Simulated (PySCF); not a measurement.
**C₆ coefficients of unlike pairs at UHF**

Calculated with PySCF 2.14 from the dipole response of each species, C₆(A,B) = (3/π) ∫ α_A(iu) α_B(iu) du, in atomic units, from isotropic polarisabilities. For ions this is the dispersion term alone; charge-induced terms of lower order in 1/R come first.

```tsv
species	configuration	basis	relativity	α (bohr³)	C₆ (like pair)
Fe	[Ar] 3d6 4s2 (5D)	aug-cc-pVQZ-DK (9s8p6d4f3g2h)	spin-free X2C	82.07	781.1
Pt⁻	[Xe] 4f14 5d9 6s2 (2D)	aug-cc-pVTZ-PP with one added diffuse shell each of s, p, d, f, g type with ECP60MDF (7s7p6d4f3g)	core potential	273.8	4061
Cl	[Ne] 3s2 3p5 (2P)	aug-cc-pwCVDZ (6s5p3d)	none	12.94	81.78
Rn²⁺	[Xe] 4f14 5d10 6s2 6p4 (3P)	aug-cc-pwCVTZ-DK3 with one added diffuse shell each of s, d, f type (12s10p9d6f1g)	spin-free X2C	15.20	130.6
```

**Question.** Estimate C₆ for Rn²⁺ with Pt⁻.

**Answer.** The integral gives 510.4. The combination rule 2 C_A C_B / (C_A α_B/α_A + C_B α_A/α_B) gives 411.5 and the geometric mean 728.2.

No spin-orbit coupling is included, so Rn²⁺, close to jj coupling, stand for model states.

The other pairs:

```csv
pair,C₆
"Rn²⁺, Cl",102.7
"Pt⁻, Fe",1720
"Cl, Pt⁻",421.8
"Cl, Fe",210.5
"Rn²⁺, Fe",255.7
```
